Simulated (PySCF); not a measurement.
**A survey of ¹⁹F NMR shifts**

- geometry: GFN2-xTB
- shieldings: GIAO PBE0/pcSseg-1
- code: PySCF 2.14.0 with density-fitted response routines
- rapidly exchanging positions averaged, in vacuum, non-relativistic Hamiltonian, one conformer

Shieldings were converted by a linear fit to measured shifts: ¹⁹F (scatter 6.0 ppm rms, 7.0 ppm with the 5 outliers that the fit left out vs CFCl3, solution or neat liquid, with a term for F on sp3 carbon). A few per cent of atoms miss by over 2 rms, more outside the fitted compound classes.

**Question.** Give the ¹⁹F shifts of `C[C@@H](F)[C@@H](C)F`, `CO[C@@]12CCCC[C@]1(F)C2`, `C=CO[SiH2]OCC(F)(F)F`, `C=CP(N)C(F)(F)F`, `CC[C@@H]1CCC(=O)C[C@H]1F`.

**Answer.** 
| compound | environment | δ (ppm) |
| --- | --- | --- |
| C[C@@H](F)[C@@H](C)F | fluorine on an sp3 carbon (×2) | -177.0 |
| CO[C@@]12CCCC[C@]1(F)C2 | fluorine on an sp3 carbon | -185.0 |
| C=CO[SiH2]OCC(F)(F)F | fluorine of a CF3 group (×3) | -77.2 |
| C=CP(N)C(F)(F)F | fluorine of a CF3 group (×3) | -72.4 |
| CC[C@@H]1CCC(=O)C[C@H]1F | fluorine on an sp3 carbon | -175.6 |

**Question.** Match the shifts 23.0, 14.4, -99.0, -108.3, -149.0, -177.0 ppm to `C[C@@H](F)[C@@H](C)F`, `C/C=C(/C(=O)F)C(C)(C)C`, `CCOCC1=C[C@@](C)(F)C1`, `CO[C@@]1(F)CC=CCCC1`, `[H]/N=C1\CCC1(F)F`, `C[C@@H]1CCC[C@@]1(C)C(=O)F`.

**Answer.** 23.0: C/C=C(/C(=O)F)C(C)(C)C (fluorine bonded to C); 14.4: C[C@@H]1CCC[C@@]1(C)C(=O)F (fluorine bonded to C); -99.0: [H]/N=C1\CCC1(F)F (fluorine of a CF2 group); -108.3: CO[C@@]1(F)CC=CCCC1 (fluorine on an sp3 carbon); -149.0: CCOCC1=C[C@@](C)(F)C1 (fluorine on an sp3 carbon); -177.0: C[C@@H](F)[C@@H](C)F (fluorine on an sp3 carbon).

Run times: 11 timed runs behind this (PBE0/pcSseg-1 NMR shielding; inputs of 12 to 23 atoms) took 13 s to 5.8 min of wall time each (median 62 s), on one thread of various Arm Neoverse and Intel Xeon processors (where recorded). Some hosts were shared with other jobs.
